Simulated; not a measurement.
Nudged elastic band run: CH$_{4}$B$_{2}$ClF

The input (input.yaml):

```yaml
crystal:
  periodic: [false, false, false]
  atoms:
    - { symbol: C, position_ang: [1.198283, -0.35559, 0.426671] }
    - { symbol: B, position_ang: [0.142457, 0.449585, -0.418147] }
    - { symbol: F, position_ang: [0.582163, 1.274476, -1.392214] }
    - { symbol: B, position_ang: [-1.540224, 0.316532, -0.169278] }
    - { symbol: Cl, position_ang: [-2.41565, -1.013015, -0.943558] }
    - { symbol: H, position_ang: [1.044938, -0.20382, 1.512456] }
    - { symbol: H, position_ang: [1.055719, -1.441829, 0.260801] }
    - { symbol: H, position_ang: [2.241831, -0.098287, 0.176527] }
    - { symbol: H, position_ang: [-2.220916, 1.025649, 0.529741] }
basis:
  gaussian: { orbitals: "6-31G*" }
hamiltonian:
  xc: pbe
  dispersion: d4
neb:
  order_check: false
  images: 5
  f_tol: 0.05
  max_iterations: 60
  initial_path: idpp
  final_atoms:
    - { symbol: C, position_ang: [1.20085796, -0.40858181, 0.36129336] }
    - { symbol: B, position_ang: [0.12840373, 0.52926059, -0.30828385] }
    - { symbol: F, position_ang: [0.51997042, 1.75008905, -0.73015138] }
    - { symbol: B, position_ang: [-1.51182251, 0.09532564, -0.480234] }
    - { symbol: Cl, position_ang: [-2.60937297, 0.31203494, 0.89007486] }
    - { symbol: H, position_ang: [1.08866801, -0.31798338, 1.46132609] }
    - { symbol: H, position_ang: [1.05180847, -1.47847352, 0.13380306] }
    - { symbol: H, position_ang: [2.23696678, -0.12373452, 0.11015798] }
    - { symbol: H, position_ang: [-2.01687887, -0.40423599, -1.45498713] }
```

Launched with:

```bash
$ dft run input.yaml --threads 1 --pin off --max-ram 2048MiB --backend cpu --events-out ev --progress --plain --runs-dir out
```

Output, in part (warnings, iteration lines, the closing report on the highest movable image, with atoms numbered from 0):

```
NEB end point (image 0): max|allowed force component| = 2.620e-2 eV/Å (the criterion of neb.relax_end_points is 1.000e-2)
NEB end point (image 6): max|allowed force component| = 1.293e-2 eV/Å (the criterion of neb.relax_end_points is 1.000e-2)
NEB iter   1: max|band force component| = 1.509e0 eV/Å  barrier→ = 0.1878 eV  barrier← = 0.1881 eV  Δτ_max = 0.1285 Å  (191 SCF iters)
NEB iter   2: max|band force component| = 3.735e-1 eV/Å  barrier→ = 0.0986 eV  barrier← = 0.0989 eV  CI = image 3  Δτ_max = 0.0390 Å  (147 SCF iters)
NEB iter   3: max|band force component| = 2.685e-1 eV/Å  barrier→ = 0.0928 eV  barrier← = 0.0931 eV  CI = image 3  Δτ_max = 0.0209 Å  (145 SCF iters)
NEB iter   4: max|band force component| = 6.074e-2 eV/Å  barrier→ = 0.0914 eV  barrier← = 0.0917 eV  CI = image 3  Δτ_max = 0.0099 Å  (146 SCF iters)
NEB iter   5: max|band force component| = 3.921e-2 eV/Å  barrier→ = 0.0913 eV  barrier← = 0.0916 eV  CI = image 3  Δτ_max = 0.0000 Å  (290 SCF iters)
Total energy: -17684.20197702 eV, -649.8824358729 hartree
Atom 0 at     1.207547    -0.505955     0.148660 Å, force     0.009634     0.001674     0.001831 eV/Å
Atom 1 at     0.147827     0.563458    -0.288976 Å, force    -0.023145     0.016623    -0.008122 eV/Å
Atom 2 at     0.573804     1.717020    -0.840193 Å, force    -0.004949    -0.009381     0.004197 eV/Å
Atom 3 at    -1.574055     0.404615    -0.103177 Å, force     0.030530    -0.003326     0.003377 eV/Å
Atom 4 at    -2.232934    -1.065073     0.619010 Å, force     0.000049     0.002149    -0.001966 eV/Å
Atom 5 at     1.194253    -0.597417     1.253535 Å, force    -0.004265     0.000125     0.005516 eV/Å
Atom 6 at     0.933367    -1.512871    -0.216342 Å, force    -0.001737    -0.005560    -0.003599 eV/Å
Atom 7 at     2.238029    -0.271100    -0.164107 Å, force    -0.000887    -0.003258    -0.000457 eV/Å
Atom 8 at    -2.399237     1.221027    -0.425410 Å, force    -0.005231     0.000952    -0.000776 eV/Å
Dipole moment:     0.140888    -0.074262     0.035756 e Å
```

The run converged. A vibrational analysis at the climbing image gives one clearly imaginary mode, 66i cm⁻¹: a first-order saddle point.

Final band (atoms are numbered from 1 in the order of the input):

```json
{"image": "0", "path coordinate (Å)": "0.00", "energy (kcal/mol)": "0.0", "dihedral F3–B2–B4–H9 (°)": "-87"}
{"image": "1", "path coordinate (Å)": "0.72", "energy (kcal/mol)": "0.5", "dihedral F3–B2–B4–H9 (°)": "-60"}
{"image": "2", "path coordinate (Å)": "1.43", "energy (kcal/mol)": "1.5", "dihedral F3–B2–B4–H9 (°)": "-30"}
{"image": "3", "path coordinate (Å)": "2.15", "energy (kcal/mol)": "2.1", "dihedral F3–B2–B4–H9 (°)": "0"}
{"image": "4", "path coordinate (Å)": "2.86", "energy (kcal/mol)": "1.6", "dihedral F3–B2–B4–H9 (°)": "30"}
{"image": "5", "path coordinate (Å)": "3.58", "energy (kcal/mol)": "0.5", "dihedral F3–B2–B4–H9 (°)": "59"}
{"image": "6", "path coordinate (Å)": "4.29", "energy (kcal/mol)": "0.0", "dihedral F3–B2–B4–H9 (°)": "87"}
```

Run time: 77 s on 1 thread of Arm Neoverse V1 (shared host), peak memory 0.12 GiB.
